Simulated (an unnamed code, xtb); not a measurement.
## C2H6GeS: which of two isomers lies lower

Structure a is `C=[C](S)[GeH3]`, a singlet and structure b is `S/C=[CH]/[GeH3]`, a singlet. Both are isolated molecules in the gas phase, relaxed with B3LYP/def2-SVP; the shapes shown needn't be the lowest conformers.

a (Å):

```yaml
atoms:
  - { symbol: C, position_ang: [-2.2216, 1.7288, -2.6848] }
  - { symbol: C, position_ang: [-0.9876, 1.2942, -2.3822] }
  - { symbol: Ge, position_ang: [-0.6769, -0.0291, -0.9651] }
  - { symbol: S, position_ang: [0.4343, 2.0413, -3.1622] }
  - { symbol: H, position_ang: [-3.0997, 1.3455, -2.1566] }
  - { symbol: H, position_ang: [-2.4016, 2.4831, -3.4593] }
  - { symbol: H, position_ang: [1.2609, 0.9722, -3.0831] }
  - { symbol: H, position_ang: [0.2584, -1.1308, -1.5106] }
  - { symbol: H, position_ang: [0.0086, 0.6369, 0.2448] }
  - { symbol: H, position_ang: [-2.0271, -0.6425, -0.5436] }
```

b (Å):

```yaml
atoms:
  - { symbol: C, position_ang: [-0.5738, 0.1288, -2.7322] }
  - { symbol: C, position_ang: [-0.8444, 1.3907, -2.3615] }
  - { symbol: Ge, position_ang: [-1.5803, 1.8369, -0.6165] }
  - { symbol: S, position_ang: [0.0966, -0.3156, -4.3119] }
  - { symbol: H, position_ang: [0.1408, -1.6490, -4.0964] }
  - { symbol: H, position_ang: [-0.7584, -0.7151, -2.0588] }
  - { symbol: H, position_ang: [-0.6455, 2.2096, -3.0646] }
  - { symbol: H, position_ang: [-2.9420, 2.5528, -0.7604] }
  - { symbol: H, position_ang: [-0.6291, 2.7767, 0.1577] }
  - { symbol: H, position_ang: [-1.7710, 0.5302, 0.1830] }
```

Energies in hartree; the thermal terms are from B3LYP/def2-SVP harmonic frequencies (ideal gas, rigid rotor, one conformer each, 298.15 K, 1 atm) and include the zero-point energy:

```
                               a            b
E, CCSD(T)/def2-SVP  −2552.345462  −2552.345680
    E, MP2/def2-SVP  −2552.278076  −2552.278360
  E, MP2/def2-TZVPP  −2552.899625  −2552.899588
  zero-point energy      0.064492      0.064407
       H(298 K) − E      0.072023      0.072183
       G(298 K) − E      0.033416      0.032890
```

Correct the CCSD(T) difference for the basis set by the MP2 change, then work out ΔE, ΔE₀, ΔH and ΔG for a → b in kJ/mol (1 Eh = 2625.50 kJ/mol) and the equilibrium ratio [b]/[a].

1. Differences b − a: CCSD(T) −0.000218, MP2 in the small set −0.000284, MP2 in the large set +0.000037 Eh.
2. ΔE = −0.000218 + (+0.000037 − (−0.000284)) = +0.000103 Eh = +0.27 kJ/mol.
3. ΔE₀ = ΔE + ΔZPE = +0.000103 + (−0.000085) Eh = +0.05 kJ/mol.
4. ΔH = ΔE + (+0.000160) Eh = +0.69 kJ/mol.
5. ΔG = ΔE + (−0.000526) Eh = −1.11 kJ/mol, so ΔS = (ΔH − ΔG)/T = +6.0 J/(mol K).
6. kT = 0.9442 mEh, so K = [b]/[a] = exp(−ΔG/kT) = exp(+0.45) ≈ 1.6.

The two are too close for this level to say which is favoured. An error of 4 kJ/mol in ΔG would change K by a factor of 5. Mirror images and further conformers aren't counted.

As drawn, both hold the same kinds of bond in the same numbers.

Other levels gave ΔE = −2.3 (GFN2-xTB); −14.4 (HF/STO-3G, GFN2-xTB geometries); −3.9 (r2SCAN-D4/def2-SVP, GFN2-xTB geometries); −6.4 (B3LYP/def2-SVP); −5.0 (HF/def2-SVP); −0.7 (MP2/def2-SVP); −0.6 (CCSD(T)/def2-SVP) kJ/mol. The correlated steps freeze 16 core orbitals; the filled d shell of Ge is correlated, in a basis made for valence electrons. Programs: unnamed code, xtb 6.7.1.

Wall-clock times with 10 atoms in the input: unnamed code (12 runs), 0.16 to 72 s each. They ran on 2 threads of Intel Xeon 6975P-C (Granite Rapids). The hosts were shared, and the unnamed code was a development build.
